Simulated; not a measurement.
Reactions of FH$_{5}$SSi$_{2}$, SMILES `F[SiH2][SiH2]S`.

Computed with an electronic-structure code on PBE0-D4/def2-TZVP structures; ΔE is electronic, products minus reactants. CCSD(T)/CBS adds triple-zeta CCSD(T) − MP2 to the extrapolated MP2 energy (def2 sets, frozen cores). This one scheme is used for every species. Functionals use def2-TZVPP. def2 core potentials past Kr. For Ge, Te outer-core shells are correlated without core-valence functions, which leaves a few kJ/mol of doubt a bond. Scalar relativity is left out up to krypton. One conformer a species, not always the lowest.

| reaction | PBE-D4 (kJ/mol) | PBE0-D4 (kJ/mol) |
| --- | --- | --- |
| `F[SiH2][SiH2]S` + `C/C=N/C` → `C[SiH](F)[SiH2]S` + `CC=N` | -60 | -62 |
| `F[SiH2][SiH2]S` + `F[SiH](F)S` → `F[SiH2]S[SiH](F)F` + `[SiH3]S` | -66 | -70 |
| `F[SiH2][SiH2]S` + `S[Si]Cl` → `F[SiH2][SiH2]Cl` + `S[Si]S` | -3 | -4 |
| `F[SiH2][SiH2]S` + `B[CH2][GeH3]` → `[SiH3][SiH2]S` + `B[CH](F)[GeH3]` | 205 | 217 |
| `F[SiH2][SiH2]S` + `BO` → `BO[SiH2]F` + `[SiH3]S` | -81 | -91 |
| `F[SiH2][SiH2]S` + SiH₄ → `[SiH3][SiH2]S` + `F[SiH3]` | -4 | -6 |
| `F[SiH2][SiH2]S` + `O[Si]S` → `O[SiH2][SiH2]F` + `S[Si]S` | 1 | 0 |
| `F[SiH2][SiH2]S` + H₂Te → `F[SiH2][TeH]` + `[SiH3]S` | -58 | -62 |
| `F[SiH2][SiH2]S` + `C=CC[TeH]` → `F[SiH2]C[TeH]` + `C=C[SiH2]S` | -35 | -40 |
| `F[SiH2][SiH2]S` + `C=S` → `F[SiH2]C=S` + `[SiH3]S` | 1 | -1 |

Task: Give the CCSD(T)/CBS values in the same order. (Best estimate.)

Result: The calculation gave: -64, -78, -5, 236, -111, -8, -1, -70, -54, -11 kJ/mol.

Largest T1 diagnostic: 0.016, for `C=S`.

Wall times of runs on species here (3 to 12 atoms): PBE-D4/def2-TZVPP single point (26 runs), 0.3 to 3.9 s each; PBE0-D4/def2-TZVP vibrational analysis (21 runs), 1.5 s to 3.6 min each. They ran on 2 to 4 threads of various AMD EPYC, Arm Neoverse and Intel Xeon processors (where recorded). Some hosts were shared with other jobs. The program was a development build.
